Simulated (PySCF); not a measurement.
C₂H₅FOSi₂. Atoms are numbered in the order given.

```xyz
11

O     -1.7479     1.6642    -0.2376
C     -0.8935     0.8203    -0.3220
C      0.1288     0.6749    -1.4657
Si     1.6358     0.0073    -0.4593
Si    -0.1517    -0.4408     1.0112
F     -0.7668    -1.9500     0.8648
H     -0.2072    -0.1695    -2.0995
H      0.2064     1.5744    -2.0954
H      2.5599     1.0874    -0.0139
H      2.3781    -1.0968    -1.1232
H     -0.2425    -0.0608     2.4475
```
Charge 0, spin multiplicity 1.

Geometry: B3LYP-D3(BJ)/def2-SVP. The structure was generated by enumeration; whether it is a known compound was not checked.

All values below come from PBE0/def2-TZVP run with PySCF.

ESP charges are fitted to the potential on shells at 1.4 to 2.0 van der Waals radii. Atomic charges (e):

| atom | ESP fit | IAO | Mulliken | meta-Löwdin |
|---|---|---|---|---|
| O1 | -0.45 | -0.37 | -0.25 | -0.36 |
| C2 | 0.47 | 0.15 | 0.07 | 0.18 |
| C3 | -0.35 | -0.59 | -0.29 | … |
| Si4 | 0.11 | 0.41 | 0.04 | … |
| Si5 | 0.25 | 0.88 | 0.45 | … |
| F6 | -0.23 | -0.53 | -0.32 | … |
| H7 | 0.13 | 0.18 | 0.15 | 0.15 |
| H8 | 0.13 | 0.17 | 0.14 | 0.14 |
| H9 | -0.03 | -0.09 | 0.01 | -0.06 |
| H10 | -0.02 | -0.09 | 0.01 | -0.06 |
| H11 | -0.02 | -0.11 | -0.01 | -0.08 |

Question: Some entries are withheld; supply them. (Estimate from the structure and the level; the computed values follow.)

Answer: 
- C3, meta-Löwdin: -0.48
- Si4, meta-Löwdin: 0.31
- Si5, meta-Löwdin: 0.76
- F6, meta-Löwdin: -0.50

Question: Give the Mayer and Wiberg (Löwdin basis) orders of the bonds. (Estimate from the structure and the level; the computed values follow.)

Answer: 
```csv
bond,Mayer,Wiberg
O1–C2,2.05,2.75
C2–C3,0.90,1.23
C3–Si4,0.95,1.09
C2–Si5,0.90,0.96
Si4–Si5,0.95,1.02
Si5–F6,1.07,1.68
C3–H7,0.90,0.81
C3–H8,0.92,0.86
Si4–H9,0.94,0.93
Si4–H10,0.94,0.94
Si5–H11,0.92,0.93
```
